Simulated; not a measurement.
C₃H₉Cl₃InP⁺, that is In(PMe3)Cl3 with one electron fewer, relaxed as a doublet with UKS PBE0-D4/def2-SVP, starting from the PBE0-D4/def2-SVP geometry of the neutral singlet. Force threshold 0.02 eV/Å.

In the def2 sets In takes a core potential; there is no spin–orbit coupling.

Start:

```xyz
17

In    0.9354   -1.2317    1.8804
P    -0.0567    0.0799   -0.1138
C     1.0561    0.0452   -1.5492
C    -1.6444   -0.6276   -0.6420
C    -0.3510    1.8232    0.3037
H     0.6288    0.5755   -2.4137
H     1.2506   -1.0059   -1.8099
H     2.0114    0.5086   -1.2612
H    -1.4771   -1.6740   -0.9380
H    -2.3299   -0.6209    0.2185
H    -2.0856   -0.0676   -1.4802
H    -1.0570    1.8653    1.1465
H     0.6011    2.2660    0.6324
H    -0.7543    2.3881   -0.5503
Cl    2.8232    0.1081    2.3638
Cl    1.3311   -3.3109    0.8225
Cl   -0.8817   -1.1213    3.3904
```

```tsv
step	energy (eV)	largest force component (eV/Å)	SCF passes
1	-55248.3733	2.524	23
2	-55248.7056	0.986	24
3	-55248.9000	0.366	23
4	-55248.9501	0.198	22
5	-55248.9575	0.268	19
6	-55248.9684	0.060	20
7	-55248.9705	0.011	21
8	-55248.9709	0.016	21
```

Force components are those of the run's own axes.

End:

Cartesian coordinates in Å:
```
In 1.052 -1.378 2.115
P -0.116 0.150 -0.233
C 1.132 0.031 -1.513
C -1.640 -0.709 -0.619
C -0.357 1.811 0.393
H 0.787 0.572 -2.412
H 1.299 -1.028 -1.757
H 2.068 0.476 -1.148
H -1.410 -1.752 -0.881
H -2.299 -0.689 0.261
H -2.136 -0.210 -1.470
H -1.044 1.778 1.251
H 0.612 2.220 0.716
H -0.784 2.445 -0.404
Cl 2.738 0.220 1.970
Cl 1.053 -3.140 0.593
Cl -0.956 -0.796 3.140
```

By distances, no bond broke or formed. The bond that changes most is In1–P2, from 2.58 to 3.03 Å (atoms count from 1).

The force fell under the threshold at step 7, but the optimiser went on. No frequencies were taken in this run, so the end may be a saddle point.

It took 3.1 min on 4 threads of Intel Xeon on a shared host, peak host memory 0.89 GiB.
